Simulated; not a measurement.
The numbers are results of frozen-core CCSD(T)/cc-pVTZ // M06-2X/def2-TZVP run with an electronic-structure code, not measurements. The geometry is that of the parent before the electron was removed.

Input:
```yaml
crystal:
  periodic: [false, false, false]
  atoms:
    - { symbol: B, position_ang: [-0.20037, 0.007042, -0.461107] }
    - { symbol: Br, position_ang: [1.687907, -0.048028, -0.666827] }
    - { symbol: H, position_ang: [-0.694547, 1.047835, -0.201102] }
    - { symbol: H, position_ang: [-0.798475, -1.001683, -0.601952] }
basis:
  gaussian: { orbitals: cc-pVTZ }
correlation:
  method: ccsd_t
total_charge: 1
magnetization:
  spin_polarized: true
  initial_magnetization: 1
```

Output:

```
WARN dft: RAYON_NUM_THREADS=2 ignored (pool sized by the plan → 2); use --threads N
Functional definition: HF
608 factors; integrals over basis functions are off by at most 1.4e-3 eV
mean field evaluation 1: about -70692.6265 eV, gradient 1.1e1 eV
mean field evaluation 2: about -70692.6296 eV, gradient 1.1e1 eV
mean field evaluation 4: about -70694.0049 eV, gradient 2.8e0 eV
mean field evaluation 8: about -70694.3331 eV, gradient 2.8e-1 eV
mean field evaluation 16: about -70694.2093 eV, gradient 1.6e0 eV
mean field evaluation 32: about -70693.5922 eV, gradient 5.2e-1 eV
mean field evaluation 64: about -70691.7501 eV, gradient 3.9e-2 eV
mean field evaluation 96: about -70691.7501 eV, gradient 2.4e-2 eV
mean field -70694.33501266 eV, -2597.9688933738 hartree, gradient 5.6e-6 eV, S^2 0.761268; 6 other end points of the search recorded, 0 dependent functions left out
determinant -70694.33501266 eV, -2597.9688933738 hartree, with singles and doubles -70703.17221142 eV, -2598.2936544383 hartree
determinant -70693.59556621 eV, -2597.9417192181 hartree, with singles and doubles -70702.27377957 eV, -2598.2606376768 hartree
determinant -70691.75009798 eV, -2597.8738995115 hartree, with singles and doubles -70700.69798766 eV, -2598.2027283922 hartree
10 core orbitals not correlated
reference -70694.33501266 eV, -2597.9688933738 hartree; 11, 10 occupied and 80, 81 virtual orbitals, 608 factors
second order -7.93018648 eV of doubles, -0.00000000 eV of singles
cycle   1  -8.74478776 eV  change   -3.4e-1 eV  update   1.6e-2
cycle   2  -8.75332948 eV  change   -8.5e-3 eV  update   4.0e-3
cycle   3  -8.75454380 eV  change   -1.2e-3 eV  update   1.8e-3
cycle   4  -8.75551360 eV  change   -9.7e-4 eV  update   9.0e-4
cycle   5  -8.75619721 eV  change   -6.8e-4 eV  update   5.2e-4
cycle   6  -8.75659397 eV  change   -4.0e-4 eV  update   2.9e-4
cycle   7  -8.75679707 eV  change   -2.0e-4 eV  update   1.2e-4
cycle   8  -8.75684112 eV  change   -4.4e-5 eV  update   4.8e-5
cycle   9  -8.75685047 eV  change   -9.3e-6 eV  update   1.6e-5
perturbative correction -0.31092925 eV, -0.0114264393 hartree
Total energy: -70703.40279238 eV, -2598.3021281322 hartree
```

Cost: about 30 core-seconds (a rough figure).
